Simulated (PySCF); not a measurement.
Members of one series of related molecules.

All values: B3LYP/def2-SVPD (PySCF) at PBE0-D3(BJ)/def2-SVP geometries, gas phase, one conformer each. Core orbitals are frozen in the response; Δα² is half the sum of the squared differences of the principal polarisabilities. Atoms past krypton carry effective core potentials. The calculation is non-relativistic apart from the core potentials, for bromine too.

(1) Rank by polarisability anisotropy Δα, lowest first.
A. Co(CHO)(CO)4, `O=[CH][Co](<-[C-]#[O+])(<-[C-]#[O+])(<-[C-]#[O+])<-[C-]#[O+]`
B. CoI(CO)4, `[O+]#[C-]->[Co]([I])(<-[C-]#[O+])(<-[C-]#[O+])<-[C-]#[O+]`
C. Co(SiH3)(CO)4, `[O+]#[C-]->[Co]([SiH3])(<-[C-]#[O+])(<-[C-]#[O+])<-[C-]#[O+]`
D. CoBr(CO)4, `[O+]#[C-]->[Co]([Br])(<-[C-]#[O+])(<-[C-]#[O+])<-[C-]#[O+]`
E. CoMe(CO)4, `[CH3][Co](<-[C-]#[O+])(<-[C-]#[O+])(<-[C-]#[O+])<-[C-]#[O+]`
F. CoH(CO)4, `[H][Co](<-[C-]#[O+])(<-[C-]#[O+])(<-[C-]#[O+])<-[C-]#[O+]`

(2) Rank by mean static polarisability, highest first.
A. `N#[C][Co](<-[C-]#[O+])(<-[C-]#[O+])(<-[C-]#[O+])<-[C-]#[O+]` (Co(CN)(CO)4)
B. `[O+]#[C-]->[Co]([SiH3])(<-[C-]#[O+])(<-[C-]#[O+])<-[C-]#[O+]` (Co(SiH3)(CO)4)
C. `[O+]#[C-]->[Co]([I])(<-[C-]#[O+])(<-[C-]#[O+])<-[C-]#[O+]` (CoI(CO)4)
D. `[CH3][Co](<-[C-]#[O+])(<-[C-]#[O+])(<-[C-]#[O+])<-[C-]#[O+]` (CoMe(CO)4)
E. `[O+]#[C-]->[Co]([Br])(<-[C-]#[O+])(<-[C-]#[O+])<-[C-]#[O+]` (CoBr(CO)4)
F. `[H][Co](<-[C-]#[O+])(<-[C-]#[O+])(<-[C-]#[O+])<-[C-]#[O+]` (CoH(CO)4)

(3) Rank by dipole moment, highest first.
A. `O=[CH][Co](<-[C-]#[O+])(<-[C-]#[O+])(<-[C-]#[O+])<-[C-]#[O+]` (Co(CHO)(CO)4)
B. `N#[C][Co](<-[C-]#[O+])(<-[C-]#[O+])(<-[C-]#[O+])<-[C-]#[O+]` (Co(CN)(CO)4)
C. `[O+]#[C-]->[Co]([Br])(<-[C-]#[O+])(<-[C-]#[O+])<-[C-]#[O+]` (CoBr(CO)4)
D. `[O+]#[C-]->[Co]([F])(<-[C-]#[O+])(<-[C-]#[O+])<-[C-]#[O+]` (CoF(CO)4)
E. `[H][Co](<-[C-]#[O+])(<-[C-]#[O+])(<-[C-]#[O+])<-[C-]#[O+]` (CoH(CO)4)
F. `[O+]#[C-]->[Co]([I])(<-[C-]#[O+])(<-[C-]#[O+])<-[C-]#[O+]` (CoI(CO)4)

Results:

(1) F (0.95 Å³), E (1.32 Å³), A (2.56 Å³), C (2.84 Å³), D (3.52 Å³), B (5.79 Å³).

(2) C (18.51 Å³), B (17.20 Å³), E (16.35 Å³), D (15.06 Å³), A (14.75 Å³), F (13.00 Å³).

(3) B (5.26 D), D (3.33 D), C (2.97 D), F (2.36 D), A (2.05 D), E (0.22 D).

All values together:

```csv
SMILES,change,formula,μ (D),HOMO (eV),LUMO (eV),α (Å³),Δα (Å³),electrons,α per electron (Å³),ΔSCF removal energy (eV)
[H][Co](<-[C-]#[O+])(<-[C-]#[O+])(<-[C-]#[O+])<-[C-]#[O+],parent,C4HCoO4,0.22,-7.49,-1.46,13.00,0.95,84,0.155,–
[O+]#[C-]->[Co]([I])(<-[C-]#[O+])(<-[C-]#[O+])<-[C-]#[O+],ligand: H to I,C4CoIO4,2.36,-6.90,-3.13,18.51,5.79,136,0.136,8.78
[O+]#[C-]->[Co]([SiH3])(<-[C-]#[O+])(<-[C-]#[O+])<-[C-]#[O+],ligand: H to SiH3,C4H3CoO4Si,0.25,-7.57,-1.68,17.20,2.84,100,0.172,–
[CH3][Co](<-[C-]#[O+])(<-[C-]#[O+])(<-[C-]#[O+])<-[C-]#[O+],ligand: H to Me,C5H3CoO4,0.07,-7.31,-1.38,15.06,1.32,92,0.164,–
[O+]#[C-]->[Co]([Br])(<-[C-]#[O+])(<-[C-]#[O+])<-[C-]#[O+],ligand: H to Br,C4BrCoO4,2.97,-7.24,-3.04,16.35,3.52,118,0.139,8.99
O=[CH][Co](<-[C-]#[O+])(<-[C-]#[O+])(<-[C-]#[O+])<-[C-]#[O+],ligand: H to CHO,C5HCoO5,2.05,-7.08,-2.13,15.50,2.56,98,0.158,–
N#[C][Co](<-[C-]#[O+])(<-[C-]#[O+])(<-[C-]#[O+])<-[C-]#[O+],ligand: H to CN,C5CoNO4,5.26,-8.03,-2.27,14.75,2.43,96,0.154,–
[O+]#[C-]->[Co]([F])(<-[C-]#[O+])(<-[C-]#[O+])<-[C-]#[O+],ligand: H to F,C4CoFO4,3.33,-7.60,-2.64,12.98,0.70,92,0.141,–
```

A dash marks a removal energy that wasn't run or isn't settled.

Task: Give the shifts from the parent, `[H][Co](<-[C-]#[O+])(<-[C-]#[O+])(<-[C-]#[O+])<-[C-]#[O+]`.

Result: 
```tsv
SMILES	change in μ (D)	change in HOMO (eV)	change in LUMO (eV)	change in mean α (Å³)
[O+]#[C-]->[Co]([I])(<-[C-]#[O+])(<-[C-]#[O+])<-[C-]#[O+]	+2.14	+0.59	-1.67	+5.51
[O+]#[C-]->[Co]([SiH3])(<-[C-]#[O+])(<-[C-]#[O+])<-[C-]#[O+]	+0.03	-0.08	-0.22	+4.20
[CH3][Co](<-[C-]#[O+])(<-[C-]#[O+])(<-[C-]#[O+])<-[C-]#[O+]	-0.15	+0.18	+0.08	+2.06
[O+]#[C-]->[Co]([Br])(<-[C-]#[O+])(<-[C-]#[O+])<-[C-]#[O+]	+2.75	+0.25	-1.58	+3.35
O=[CH][Co](<-[C-]#[O+])(<-[C-]#[O+])(<-[C-]#[O+])<-[C-]#[O+]	+1.83	+0.41	-0.67	+2.50
N#[C][Co](<-[C-]#[O+])(<-[C-]#[O+])(<-[C-]#[O+])<-[C-]#[O+]	+5.04	-0.54	-0.81	+1.75
[O+]#[C-]->[Co]([F])(<-[C-]#[O+])(<-[C-]#[O+])<-[C-]#[O+]	+3.11	-0.11	-1.18	-0.02
```

Task: How closely does the mean polarisability follow the number of electrons in this set?

Result: The correlation coefficient is 0.84; α per electron runs from 0.136 to 0.172 Å³.

Run times: 8 timed runs behind this (TDDFT B3LYP/def2-SVPD; inputs of 10 to 13 atoms) took 93 s to 11 min of wall time each (median 6 min), on one thread of various AMD EPYC, Arm Neoverse and Intel Xeon processors. The hosts were shared with other jobs, which can slow a run.
